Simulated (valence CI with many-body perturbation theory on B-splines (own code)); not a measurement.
The numbers below are computed, except where a source is named.
## Run record, Bh LXXXVI

The program does CI of the valence electrons with many-body perturbation theory for a frozen closed Dirac-Fock core.

Command, and the settings that its task file holds:

```sh
python run_cv.py task.json out
```

```
atom Bh  Z=107  mass_number=270  rms_radius_fm=5.9733
core [Ar]
valence 3d5
avg = 1
basis = S
breit = 1
cap = 10000
capref = 1200
cscale = 1
de = 0.0
dress = 0
eps = 2e-08
extrap = 1
h = 0.27
hh = 1
l2 = 3
lcore = 6
maxit = 60
n2 = 5
natural = 1
nlev = 21
nno = [3, 3, 3, 3, 1]
nroot = 26
nsp = [3, 3, 2, 2, 0]
pt2 = 1
qed = 1
rpa = 1
s1 = 1
s2 = 1
s3 = 1
screen = 1
tol = 2e-05
whole = 1
```

Question: What became of the run, and why?

Answer: It gave no result: the electrons of core and valence do not add up to the charge. The program said: "core and valence hold 23 electrons, the ion has 22".
